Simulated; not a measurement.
A made-up structure of C2H3BO, singlet:

```csv
atom,x (Å),y (Å),z (Å)
C1,-0.5638,1.0234,-0.2455
C2,0.3971,0.0778,0.3928
B3,0.4496,-1.5713,-0.0122
O4,0.4915,-2.8811,-0.3339
H5,-1.3589,0.6601,-1.0891
H6,-0.5897,2.2005,0.0545
H7,1.1742,0.4906,1.2334
```

It is relaxed with PBE-D4/def2-SVP and then PBE0-D4/def2-TZVP. Atoms count as bonded within 1.22 times the sum of their covalent radii (H–H: 0.88 Å). The end point is not checked to be a true minimum.

Question: Does its bonding change? (Judge from chemistry; the calculation decides.)

Answer: By the calculation: No: no bond forms or breaks.

Where it ends: The first stage lowers the energy by 1.89 eV in 5 steps. It ends as C₂H₃BO ([CH2][CH][B][O]):
C1  (-0.503, 0.914, -0.219)
C2  (0.355, 0.070, 0.351)
B3  (0.401, -1.403, -0.011)
O4  (0.438, -2.572, -0.298)
H5  (-1.213, 0.589, -0.972)
H6  (-0.527, 1.965, 0.048)
H7  (1.049, 0.438, 1.101)
(Å)

Labels in which every atom is bracketed show which atoms are joined, not bond orders.

For scale, one of the runs: PBE0-D4/def2-TZVP relaxation, 142 basis functions, launched by `dft run in.yaml --threads 2 --pin off --events-out ev --progress --plain --max-ram 4352MiB`. The run took about 12 s on 2 CPU threads of an Arm Neoverse V2 (shared host).
